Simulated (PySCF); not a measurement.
Cost against size for one kind of job: PBE0-D3(BJ)/def2-SVP geometry optimisation, gas phase (PySCF 2.14.0); work: geometry optimisation from a GFN2-xTB start shaken at random. Hardware: an Arm Neoverse V2 with one thread, no GPU, shared host. Other jobs ran on the host; a repeat could differ by tens of per cent or more. Peak memory is the resident size of the whole Python process, interpreter and libraries included.

| species (SMILES) | atoms | electrons | basis functions | SCF cycles | gradient evaluations | wall time | peak memory |
| --- | --- | --- | --- | --- | --- | --- | --- |
| BB[AsH2] | 8 | 48 | 85 | 50 | 8 | 14 s | 0.36 GiB |
| C[CH2][AlH2-][NH3+] | 14 | 42 | 110 | 93 | 16 | ? | ? |
| F/C=C/[SiH2]O[SiH3] | 13 | 64 | 127 | 134 | 20 | 1.9 min | 0.52 GiB |
| O[Si@H]1C[Si@H](F)C1 | 13 | 64 | 127 | 41 | 6 | 37 s | 0.51 GiB |
| F[Si@H]1CC[SiH2]O1 | 13 | 64 | 127 | 49 | 8 | ? | ? |

**Question.** Estimate the withheld figures.

**Answer.** `C[CH2][AlH2-][NH3+]`: 52 s, 0.46 GiB; `F[Si@H]1CC[SiH2]O1`: 41 s, 0.51 GiB.

**Question.** Which species took longest, and how many times the shortest run?

**Answer.** `F/C=C/[SiH2]O[SiH3]`, at 1.9 min: about 8.1 times the shortest (14 s).
